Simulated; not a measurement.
Reaction (redistribution): `BB(C)F` + `ClB[CH2][SnH3]` → `BB(C)BCl` + `F[CH2][SnH3]`

Computed with an electronic-structure code on PBE0-D4/def2-TZVP structures; ΔE is electronic, products minus reactants. CCSD(T)/CBS is the MP2 limit (def2-TZVPP, def2-QZVPP) plus CCSD(T) − MP2 in def2-TZVPP, frozen cores. Functionals use def2-TZVPP. Elements past krypton have def2 core potentials. For Sn outer-core shells are correlated without core-valence functions, which leaves a few kJ/mol of doubt a bond. Each species was taken in one conformer, which may not be the lowest.

| level | ΔE (kJ/mol) |
| --- | --- |
| PBE-D4 | 263.3 |
| B2PLYP | 286.0 |

**Question.** What does CCSD(T)/CBS give? (Best estimate.)

**Answer.** The program gave: +290.6 kJ/mol. The listed levels differ from it by -27.3, -4.6 kJ/mol.

Largest T1 diagnostic among the species: 0.014.

From PBE to PBE0 (25 % exact exchange), in def2-TZVPP and without D4, ΔE moves by +12.4 kJ/mol.

CCSD(T)/CBS has its own doubt, a few kJ/mol and more with outer-core shells, so smaller differences from it don't rank the levels.

Wall times of runs on species here (8 to 11 atoms): PBE-D4/def2-TZVPP single point (4 runs), 1.6 to 2.6 s each; CCSD(T)/def2-TZVPP single point (4 runs), 40 s to 2.5 min each. They ran on 2 to 4 threads of various AMD EPYC, Arm Neoverse and Intel Xeon processors (where recorded). Some hosts were shared, and the program was a development build.
